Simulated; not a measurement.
Starting geometry of a relaxation: [AlH4]− (intended: SMILES [AlH4-]), bond Al1-H3 stretched by 0.9 A.

```xyz
5

Al     0.1332    -0.1022    -0.0734
H      1.3032    -0.3207     1.0363
H     -1.6977     1.3294     0.9206
H     -0.4889    -1.5450    -0.4983
H      0.7501     0.6387    -1.3853
```
Charge -1, spin multiplicity 1.

The numbers are results of frozen-core CCSD(T)/def2-TZVPD, restricted, not measurements.

After 6 energy evaluations the energy has fallen by 133.0 kJ/mol and the intended bonds are there. Against the start: Newly counted as bonds: Al1–H3 (2.53 → 1.64 Å). The end point (Td): minimum.

Final geometry:
```xyz
5

Al     0.0000     0.0001     0.0000
H      1.1878    -0.2215     1.1161
H     -1.1906     0.9344     0.6444
H     -0.6228    -1.4590    -0.4348
H      0.6256     0.7462    -1.3257
```

Bonds are judged by distance (1.2 times the sum of covalent radii, 1.32 for bridging hydrogen, 1.5 where pieces are held stiffly; atoms across a flat four-ring of two O, N, S or halogen bridges, and doubly bridged s-block atoms, are not joined).

The first relaxation and Hessian took very roughly 4 core-minutes.
